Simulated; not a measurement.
Q: The mean radii <r> (bohr) of the occupied orbitals of an atom or ion are listed with their occupations. All-electron calculation, scalar-relativistic Kohn-Sham, PBEsol, spin-polarised, spherical densities, finite nucleus; Fermi nuclear charge, rms radius of each element as measured or else 0.836 A^(1/3) + 0.57 fm. Program: a radial shooting solver on a logarithmic mesh with Libxc functionals.

orbital  occ.      <r>
1s down     1  0.01087
1s up       1  0.01087
2s up       1  0.04560
2s down     1  0.04560
2p up       3  0.04466
2p down     3  0.04466
3s up       1   0.1184
3s down     1   0.1184
3p up       3   0.1263
3p down     3   0.1263
3d up       5   0.1159
3d down     5   0.1159
4s up       1   0.2531
4s down     1   0.2531
4p up       3   0.2797
4p down     3   0.2797
4d up       5   0.2887
4d down     5   0.2887
4f up       7   0.2762
4f down     7   0.2762
5s up       1   0.5058
5s down     1   0.5058
5p up       3   0.5793
5p down     3   0.5793
5d up       5   0.6617
5d down     5   0.6615
6s up       1    1.083
6s down     1    1.078
6p up       3    1.377
6p down     3    1.364
5f up       7   0.8661
5f down     7   0.8596
7s up       1    2.937
7s down     1    3.095
6d up       4    2.319

Name the element and its charge. Open shells, if any, are filled with parallel spins first.

A: Z = 106, seaborgium, charge 0: Sg in [Rn] 5f14 6d4 7s2. The 1s radius gives Z: for a bare nucleus <r> = (2 gamma + 1)/(2Z) with gamma = sqrt(1 - (Z/c)^2), 0.0107 bohr for Z = 106, and screening makes it slightly larger (0.01087 here). The occupations add up to 106, and the charge is Z minus that.

Cost: the calculation behind this took 0.4 s of wall time on one thread (processor not recorded).
